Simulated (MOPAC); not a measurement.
MOPAC input (PM7):

```
PM7 FORCE THERMO(298,298) PRECISE LET CHARGE=1 GEO-OK AUX(PRECISION=9) THREADS=1
CdCl

Cd    0.00000000 1    0.00000000 1   -0.46982876 1
Cl    0.00000000 1   -0.00000000 1    1.55077364 1
```

From the last part of the output:

```
    Cl    2   3.093515   3.093515

          HEAT OF FORMATION =     225.218501 KCALS/MOLE

          ZERO POINT ENERGY       0.631 KCAL/MOL

           NORMAL COORDINATE ANALYSIS (Total motion = 1 Angstrom)

   Root No.       1

                 1 Sig

                 441.4

           1   -0.2398
           2    0.0000
           3    0.0000
           4    0.7602
           5   -0.0000
           6   -0.0000

           MASS-WEIGHTED COORDINATE ANALYSIS (NORMAL COORDINATES)

   Root No.       1

                 1 Sig

                 441.4

           1   -0.4897
           2    0.0000
           3    0.0000
           4    0.8719
           5   -0.0000
           6   -0.0000

          DESCRIPTION OF VIBRATIONS

 VIBRATION          1    1Sig        ATOM PAIR     ENERGY CONTRIBUTION    RADIAL
 FREQUENCY           441.37         Cd1 -- Cl2        +100.0% (100.0%)    100.0%
 TRANSITION DIPOLE   4.0016
 TRAVEL (Ang.)       0.0753
 REDUCED MASS       26.9525
 EFFECTIVE MASS     49.9668
 FORCE CONSTANT      3.0935

      SYMMETRY NUMBER FOR POINT-GROUP C*v =  1

          SYSTEM IS A GROUND STATE

 CdCl

          MOLECULE IS LINEAR

          THERE ARE  1 GENUINE VIBRATIONS IN THIS SYSTEM
          THIS THERMODYNAMICS CALCULATION IS LIMITED TO
          MOLECULES WHICH HAVE NO INTERNAL ROTATIONS

                    CALCULATED THERMODYNAMIC PROPERTIES
                                          *
   TEMP. (K)   PARTITION FUNCTION   H.O.F.    ENTHALPY  HEAT CAPACITY ENTROPY
                                   KCAL/MOL   CAL/MOLE    CAL/K/MOL  CAL/K/MOL

 298.00  VIB.     0.1135D+01                   170.0014     1.3794     0.8216
         ROT.     0.1352D+04                   592.1869     1.9872    16.3137
         INT.     0.1534D+04                   762.1882     3.3666    17.1353
         TRA.     0.1738D+28                  1480.4672     4.9680    40.8816
         TOT.                      225.219    2242.6554     8.3347    58.0169

   *: NOTE: HEATS OF FORMATION ARE RELATIVE TO THE
            ELEMENTS IN THEIR STANDARD STATE AT 298K
              (=  Standard Enthalpy of Formation).

            Hvib:  Zero-point energy is not included.
                   frequencies of less than zero cm-1 are not included.
            Hrot = (3/2)RT
            Htra = (3/2)RT + pV = (5/2)RT

            Heat capacity is Cp, not Cv

          For more information, see: HTTP://OpenMOPAC.net/Manual/thermochemistry.html

           FORCE CONSTANT IN CARTESIAN COORDINATES (Millidynes/A)

    ATOM   CHEMICAL       X               Y               Z
   NUMBER   SYMBOL  FORCE CONSTANT  FORCE CONSTANT  FORCE CONSTANT

      1      Cd        3.093515        0.000209        0.000209
      2      Cl        3.093515        0.000208        0.000208

 **********************
 *                    *
 * JOB ENDED NORMALLY *
 *                    *
 **********************

 == MOPAC DONE ==
```

The dipole moment of an ion depends on the origin.
